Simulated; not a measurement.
Start from `B[SiH]1CO1` and change one atom or group to get `SS[SiH]1CO1`.

PBE0-D4/def2-TZVP geometries, multiplicity 1. Each molecule was computed in one conformer, which needn't be the lowest.

| property | `B[SiH]1CO1` |
| --- | --- |
| HOMO energy (PBE0/def2-TZVPP) / eV | -7.44 |
| HOMO energy (ωB97M-V/def2-TZVPP) / eV | -9.55 |
| HOMO–LUMO gap (PBE0/def2-TZVPP) / eV | 4.60 |
| HOMO–LUMO gap (ωB97M-V/def2-TZVPP) / eV | 8.62 |
| size of the dipole moment (PBE/def2-TZVPP) / D | 1.29 |
| HOMO energy (PBE/def2-TZVPP) / eV | -6.38 |

(1) What does the change do to each property? (Estimate.)

## Answers

(1) The program gave:
```
                                      property  `SS[SiH]1CO1`  shift
            HOMO energy (PBE0/def2-TZVPP) / eV          -7.35   0.09
         HOMO energy (ωB97M-V/def2-TZVPP) / eV          -9.50   0.05
          HOMO–LUMO gap (PBE0/def2-TZVPP) / eV           5.87   1.27
       HOMO–LUMO gap (ωB97M-V/def2-TZVPP) / eV          10.08   1.46
size of the dipole moment (PBE/def2-TZVPP) / D           0.58  -0.71
             HOMO energy (PBE/def2-TZVPP) / eV          -6.14   0.24
```

With PBE0 the HOMO rises by 0.09 eV and the LUMO rises by 1.35 eV, so the gap widens by about 1.26 eV. PBE moves the HOMO by 0.24 eV and ωB97M-V by 0.05 eV. Dipoles are sizes alone; their direction can turn.

Positive LUMOs are unbound, so they and the gaps depend on the basis.

Wall times of runs on species here (9 atoms): PBE0-D4/def2-TZVPP single point (2 runs), 2.6 to 4.3 s each; B97M-V/def2-TZVPP single point (2 runs), 9 to 12 s each; PBE0-D4/def2-TZVP relaxation (2 runs), 34 to 49 s each; PBE0-D4/def2-TZVP vibrational analysis (2 runs), 1.7 to 2.8 min each. They ran on 2 to 4 threads of Arm Neoverse V2 (where recorded). Some hosts were shared, and the program was a development build.
